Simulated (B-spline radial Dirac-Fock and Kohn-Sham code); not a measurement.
# Magnetic form factor of the 5f shell of Am⁺

System: Am⁺ in the configuration [Rn] 5f8 (not the ground configuration).

Model: relativistic Hartree-Fock (Dirac-Fock) wave functions, averaged over the configuration. Program: a radial B-spline solver. ⟨j_K⟩ is the integral of the 5f radial density with the spherical Bessel function j_K(4πsr), s = sin θ/λ.

Hund's rules give S = 3, L = 3, J = 6 for 5f8, so g = 1.500, and the dipole approximation is F = ⟨j0⟩ + C₂⟨j2⟩ with C₂ = (2 − g)/g = 0.333.

| s (Å⁻¹) | ⟨j0⟩ | ⟨j2⟩ | ⟨j4⟩ | ⟨j6⟩ | F (dipole) |
| --- | --- | --- | --- | --- | --- |
| 0 | 1.0000 | 0.0000 | 0.0000 | 0.0000 | 1.0000 |
| 0.03 | 0.9826 | 0.0069 | 0.0000 | 0.0000 | 0.9849 |
| 0.04 | 0.9695 | 0.0121 | 0.0001 | 0.0000 | 0.9735 |
| 0.05 | 0.9531 | 0.0184 | 0.0002 | 0.0000 | 0.9592 |
| 0.06 | 0.9336 | 0.0259 | 0.0005 | 0.0000 | 0.9422 |
| 0.07 | 0.9115 | 0.0342 | 0.0009 | 0.0000 | 0.9229 |
| 0.08 | 0.8870 | 0.0432 | 0.0014 | 0.0000 | 0.9014 |
| 0.1 | 0.8324 | 0.0627 | 0.0030 | 0.0002 | 0.8533 |
| 0.13 | 0.7414 | 0.0929 | 0.0070 | 0.0006 | 0.7724 |
| 0.16 | 0.6461 | 0.1215 | 0.0128 | 0.0014 | 0.6867 |
| 0.19 | 0.5522 | 0.1464 | 0.0201 | 0.0028 | 0.6010 |
| 0.24 | 0.4080 | 0.1769 | 0.0342 | 0.0064 | 0.4670 |
| 0.29 | 0.2860 | 0.1933 | 0.0490 | 0.0114 | 0.3504 |
| 0.36 | 0.1561 | 0.1959 | 0.0681 | 0.0197 | 0.2214 |
| 0.44 | 0.0604 | 0.1780 | 0.0848 | 0.0300 | 0.1197 |
| 0.54 | 0.0001 | 0.1398 | 0.0956 | 0.0421 | 0.0467 |
| 0.67 | -0.0200 | 0.0863 | 0.0943 | 0.0537 | 0.0088 |
| 0.82 | -0.0096 | 0.0386 | 0.0785 | 0.0594 | 0.0033 |
| 1.01 | 0.0099 | 0.0063 | 0.0512 | 0.0559 | 0.0120 |
| 1.24 | 0.0201 | -0.0037 | 0.0232 | 0.0425 | 0.0188 |
| 1.53 | 0.0164 | 0.0012 | 0.0042 | 0.0234 | 0.0168 |

Radial moments of the shell: ⟨r²⟩ = 2.656, ⟨r⁴⟩ = 20.78, ⟨r⁶⟩ = 408.8 in powers of bohr.

Values without a named source are computed, but for edge energies of neutral atoms, which are taken from tables.
